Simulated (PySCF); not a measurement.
C₂H₃BF₃P.
SMILES with atom numbers: `[F:1][C:2]([F:3])=[C:4]([F:5])[BH:6][PH2:7]` (hydrogens: H8 on B6; H9, H10 on P7)

Computed, not measured: PySCF, PBE0-D3(BJ)/def2-SVP geometry optimisation, gas phase.

List the bond lengths, angles and torsions at this level.

```csv
bond,length (Å)
F1–C2,1.299
C2–F3,1.299
C2=C4,1.352
C4–F5,1.346
C4–B6,1.525
B6–P7,1.879
B6–H8,1.205
"P7–H9, P7–H10",1.420
```

Bonds in one row agree within 0.01 Å and their mean is given. A selection of angles:
```csv
angle,degrees
F1–C2–F3,111.7
F1–C2–C4,124.1
F3–C2–C4,124.2
C2–C4–F5,115.1
C2–C4–B6,123.7
F5–C4–B6,121.1
C4–B6–P7,120.8
C4–B6–H8,119.2
P7–B6–H8,119.6
B6–P7–H9,102.2
H9–P7–H10,99.4
```

Dihedral angles: F1–C2–C4–F5 0° (synperiplanar); C2–C4–B6–P7 -174° (antiperiplanar). The mirror-image conformer, all signs reversed, is as good.

The 3 C–F bonds span 1.299 Å (F1–C2, drawn single) to 1.346 Å (C4–F5, drawn single), a spread of 0.047 Å. B6 (three-coordinate boron) is planar (angles 120.8°, 119.6° and 119.2°, sum 359.5°, 0.06 Å off the plane of its three neighbours). P7 (three-coordinate phosphorus) is pyramidal (angles 102.2°, 101.0° and 99.4°, sum 302.7°, 0.70 Å off the plane of its three neighbours). Of the pairs four or more bonds apart, F3···H8 is among the closest relative to their van der Waals radii: 2.70 Å, 101 % of the sum of Bondi's values.

Not checked by PBE0-D3(BJ)/def2-SVP frequencies. One conformer, not necessarily the lowest (C2–C4–B6–P7 -174°, C4–B6–P7–H -41° and -143°).

Hardware: one thread, Arm Neoverse V1 (aarch64), on a shared host. Cost: 40 s, 0.49 GiB resident at most. This is the geometry optimisation.
